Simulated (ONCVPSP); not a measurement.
# Building the ONCV potential for rhenium (PW91, scalar-relativistic).

```json
{
 "Element": "rhenium",
 "Generator": "ONCVPSP 4.0.1",
 "Type": "optimised norm-conserving Vanderbilt (ONCV)",
 "Functional": "PW91",
 "Relativity": "scalar-relativistic",
 "Frozen core": "[Kr] 4d10 4f14 5s2",
 "Valence charge": "13",
 "Reference configuration": "5p6 5d5 6s2",
 "Partial waves": "6s: rc 2.60 bohr, ncon 4, nbas 7, qcut 2.6 1/bohr, 1 projector; 5p: rc 1.65 bohr, ncon 4, nbas 9, qcut 10.5 1/bohr, 1 projector; 5d: rc 2.20 bohr, ncon 4, nbas 9, qcut 7.7 1/bohr, 3 projectors, debl 0.6 Ha",
 "Local potential": "polynomial inside 1.10 bohr (lpopt 5, dvloc0 0 Ha)",
 "Core correction": "none"
}
```

All-electron outer shells of the reference configuration (PW91, scalar-relativistic, ld1.x):

```tsv
shell	level (eV)	outermost node (bohr)	outermost maximum (bohr)
5p	-47.07	0.56	1.06
4f	-42.38	–	0.41
6s	-6.00	1.24	2.57
5d	-5.42	0.62	1.41
```

What the tests gave:

* Cutoffs needed: 30 Ha and 37 Ha (the cutoffs (Ha) at which the residual kinetic energy of the hardest occupied pseudo-wave falls to 1 and 0.1 mHa per electron)
* Ghost test: ghosts flagged at negative energy: s at -297.9 eV, s at -0.92 eV; no localised positive-energy state flagged; a true bound ghost makes a file unfit for plane-wave use
* Configuration tests: 4 of 4 tests not solved or not reliable

Generation and tests took about 3.5 s on one core of a shared server CPU.
